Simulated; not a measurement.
Reactions of `[AlH2][O][SiH2]S`.

Gas-phase electronic energies from the program, PBE0-D4/def2-TZVP geometries. CBS: MP2 limit from def2 TZ/QZ plus the TZ coupled-cluster correction, frozen cores. This one scheme is used for every species. DFT in def2-TZVPP. For Br, Ge, Se outer-core shells are correlated without core-valence functions, which leaves a few kJ/mol of doubt a bond. Scalar relativity is left out up to krypton. Each species was taken in one conformer, which may not be the lowest. Close contacts that the SMILES don't draw, and that count in the energies: Al···F 2.00 Å in `FC[S][AlH2]`; Cl···Al 2.50 Å in `[CH3][Al]([CH3])[CH2]Cl`; Cl···Al 2.50 Å in `[CH3][Al]([AlH2])[CH2]Cl`.

| reaction | CCSD/CBS(def2) (eV) | B2PLYP (eV) | ωB97X-V (eV) | HF/CBS(def2) (eV) |
| --- | --- | --- | --- | --- |
| `[AlH2][O][SiH2]S` + HBr → `[AlH2][O][SiH2]Br` + H₂S | -0.43 | -0.40 | -0.39 | -0.51 |
| `[AlH2][O][SiH2]S` + H₂O → `O[SiH2]S` + `[OH][AlH2]` | 0.27 | 0.20 | 0.21 | 0.29 |
| `[AlH2][O][SiH2]S` + `O[SiH2][SiH3]` → `[SiH3][SiH2]O[SiH2]S` + `[OH][AlH2]` | 0.03 | 0.05 | 0.02 | 0.11 |
| `[AlH2][O][SiH2]S` + `[SiH3][SeH]` → `[AlH2][Se][SiH3]` + `O[SiH2]S` | 0.32 | 0.37 | 0.33 | 0.47 |
| `[AlH2][O][SiH2]S` + `FCS` → `FC[S][AlH2]` + `O[SiH2]S` | 0.46 | 0.50 | 0.43 | 0.66 |
| `[AlH2][O][SiH2]S` + `COC=C=N` → `N=C=C[O][AlH2]` + `CO[SiH2]S` | 0.42 | 0.40 | 0.40 | 0.48 |
| `[AlH2][O][SiH2]S` + `C[SiH2][GeH3]` → `S[SiH2][SiH2][GeH3]` + `C[O][AlH2]` | 2.26 | 2.23 | 2.14 | 2.41 |
| `[AlH2][O][SiH2]S` + `C=S` → `S=C[SiH2]S` + `[OH][AlH2]` | 1.27 | 1.26 | 1.24 | 1.51 |
| `[AlH2][O][SiH2]S` + `[CH3][Al]([CH3])[CH2]Cl` → `[CH3][Al]([AlH2])[CH2]Cl` + `CO[SiH2]S` | 2.80 | 2.82 | 2.69 | 2.79 |
| `[AlH2][O][SiH2]S` + `[AlH3]` → `[AlH2][O][SiH2][AlH2]` + H₂S | 0.81 | 0.82 | 0.81 | 0.87 |

Give the CCSD(T)/CBS values in the same order. (Estimate.)

The program gave: -0.41, 0.26, 0.02, 0.30, 0.41, 0.41, 2.22, 1.23, 2.79, 0.82 eV.

Largest T1 diagnostic: 0.016, for `C=S`.

Wall-clock times of runs on species here (2 to 13 atoms): PBE0-D4/def2-TZVPP single point (25 runs), 0.2 to 7 s each on 2 to 4 threads; PBE0-D4/def2-TZVP vibrational analysis (20 runs), 0.8 s to 2.8 min each on 2 to 4 threads, plus one NVIDIA H100 GPU for one of the runs. They ran on various AMD EPYC, Arm Neoverse and Intel Xeon processors (where recorded). Some hosts and some GPUs were shared, so the times are rough. The program was a development build.
